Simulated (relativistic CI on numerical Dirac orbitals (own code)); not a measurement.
**Sensitivity of the levels of Rg LXXXIII to α and to the nuclear radius**

Calculated at this level of theory: Dirac-Coulomb-Breit CI, orbitals from a KLI potential per configuration, derivatives by finite differences, unscaled Slater integrals, QED left out (own radial code, finite nucleus).

Configuration list (outside the closed core [Ar]): 3d10.4s, 3d10.4p, 3d10.4d, 3d10.4f, 3d10.5s, 3d10.5p, 3d10.5d, 3d9.4s2. Levels of other configurations are missing.

With x = (α/α₀)² − 1 an excitation energy changes as ω = ω₀ + qx; K = 2q/ω₀ is the relative enhancement. Terms are leading LS components, so labels can repeat. The field-shift factor is F = δν/δ⟨r²⟩ for the transition from the lowest level.

Lowest level 3d10.4s 2S_1/2.

```csv
Level,ω₀ (cm⁻¹),q (cm⁻¹),K,F (GHz/fm²)
3d10.4p 2P°_1/2,1701416,351300,0.413,-83600
3d10.4p 2P°_3/2,9197999,1.323e+07,2.88,-107000
3d10.4d 2D_3/2,11487796,1.348e+07,2.35,-107000
3d10.4d 2D_5/2,12844426,1.495e+07,2.33,-106000
3d10.4f 2F°_5/2,15149544,1.489e+07,1.97,-106000
3d10.4f 2F°_7/2,15585085,1.531e+07,1.97,-105000
3d10.5s 2S_1/2,25720761,8.022e+06,0.624,-55800
3d10.5p 2P°_1/2,26552517,8.151e+06,0.614,-94600
3d10.5p 2P°_3/2,30131712,1.416e+07,0.94,-106000
3d9.4s2 2D_5/2,31131431,-1.605e+07,-1.03,112000
3d10.5d 2D_3/2,31245112,1.428e+07,0.914,-106000
3d10.5d 2D_5/2,31917251,1.501e+07,0.941,-105000
3d9.4s2 2D_3/2,34786194,-1.224e+07,-0.704,113000
```

At this charge energies of transitions that change n are usually good to better than 1 %, and those within a shell (Δn = 0) to a few per cent.
